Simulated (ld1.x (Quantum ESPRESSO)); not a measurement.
# PBEsol ultrasoft dataset for Zr, scalar-relativistic all-electron reference.

- Element: Zr (Z = 40)
- Generator: ld1.x (Quantum ESPRESSO) 7.5
- Type: ultrasoft
- Functional: PBEsol
- Relativity: scalar-relativistic
- Frozen core: [Ar] 3d10
- Valence charge: 12
- Reference configuration: 4s2 4p6 4d2 5s0 5p0 (charge +2)
- Partial waves: 4s (bound): rcut 1.38, rcutus 1.46 bohr; 5s (bound, empty): rcut 1.38, rcutus 1.46 bohr; 4p (bound): rcut 2.20, rcutus 2.60 bohr; 5p (bound, empty): rcut 2.20, rcutus 2.60 bohr; 4d (bound): rcut 2.05, rcutus 2.55 bohr; 4d channel at 1 Ry: rcut 2.05, rcutus 2.55 bohr
- Local potential: all-electron potential smoothed inside 1.70 bohr (lloc = -1)
- Core correction: a·sin(br)/r model core inside 0.75 bohr
- Augmentation charge: built from norm-conserving waves at rcut, not smoothed further

**Question.** Is the overlap operator S = 1 + Σ q|β⟩⟨β| positive definite (Bessel basis up to 400 Ry)?

**Answer.** No: its lowest eigenvalue is -4.118, in the d channel, so the generalised eigenproblem breaks down once the basis is large enough.

Its largest configuration-test error is -1747 meV (4s2 4p6 4d2 5s2 5p0), which is poor. Test run stopped at test 3 of 7 (negative rho).

A Bessel basis up to 400 Ry misses an occupied level by 1.51 Ry, so cutoffs and ghosts were not judged. Its overlap operator is not positive definite in a basis up to 400 Ry (lowest eigenvalue d -4.12), so the file is unfit for use: the generalised eigenproblem breaks down once the basis is large enough, and its test numbers describe a broken file.

Run time: the run behind this took 1.4 s of wall time on one thread (processor not recorded).
